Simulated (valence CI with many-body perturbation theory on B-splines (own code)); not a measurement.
The numbers below are computed, except where a source is named.
## Bh43+: what the settings do

Level of theory: valence CI with perturbative core correlation (CI+MBPT): four valence electrons over a frozen Dirac-Fock core [Kr] 4d10 4f14, radial functions for each j: 6 s, 6 p, 5 d, 3 f, 1 g, with the one-electron correlation potential Σ1 (screened to all orders), the two-electron term Σ2, the three-electron term Σ3, Breit, model QED; selected single and double excitations, second order for the rest, scaled by the run's own slope (own B-spline code, finite nucleus).

The last digits are not significant, and no measured levels were compared; by estimate large intervals hold to a few tenths of a per cent, small ones and those within an open d or f shell to about a per cent. The list stops below the first excitations out of the core. The start configuration was taken from a lighter ion of the sequence.

The reference run has the lowest level (5s^2 5p1/2^2) J=0 and an ionisation energy of 1886.88 eV. Its largest variational space holds 4958 state functions.

Levels are named by their leading jj configuration (3d3/2^4 stands for four electrons in 3d with j = 3/2), which in mixed levels can hold well under half, so a name can repeat and another be missing.

Changed runs:
A. Breit term on → off; QED terms on → off
B. screening of Σ1 on → off
C. factor on the speed of light 1 → 10; QED terms on → off; three-electron term on → off
D. scale of Σ1 1 → -1 (bad on purpose)

Excitation energies of the reference run in cm⁻¹, and shifts in cm⁻¹:

```json
{"Level": "(5s^2 5p1/2 5p3/2) J=1", "Reference": "1562690", "A": "+17077", "B": "+1133", "C": "-1558566", "D": "-16087"}
{"Level": "(5s^2 5p1/2 5p3/2) J=2", "Reference": "1589350", "A": "+17204", "B": "+1132", "C": "-1579145", "D": "-16090"}
{"Level": "(5s 5p1/2^2 5p3/2) J=2", "Reference": "2372680", "A": "+18870", "B": "+1086", "C": "", "D": "-14972"}
{"Level": "(5s 5p1/2^2 5p3/2) J=1", "Reference": "2462020", "A": "+18798", "B": "+1092", "C": "-1826449", "D": "-15087"}
{"Level": "Ionisation energy (eV)", "Reference": "1886.88", "A": "+3.94", "B": "+0.36", "C": "-230.73", "D": "-6.85"}
```

A blank means that the level has no clear partner in that run.

Time and hardware: 5 timed runs behind this took 1.8 min of wall time each, on one thread of Arm Neoverse N1. The hosts were shared with other jobs.
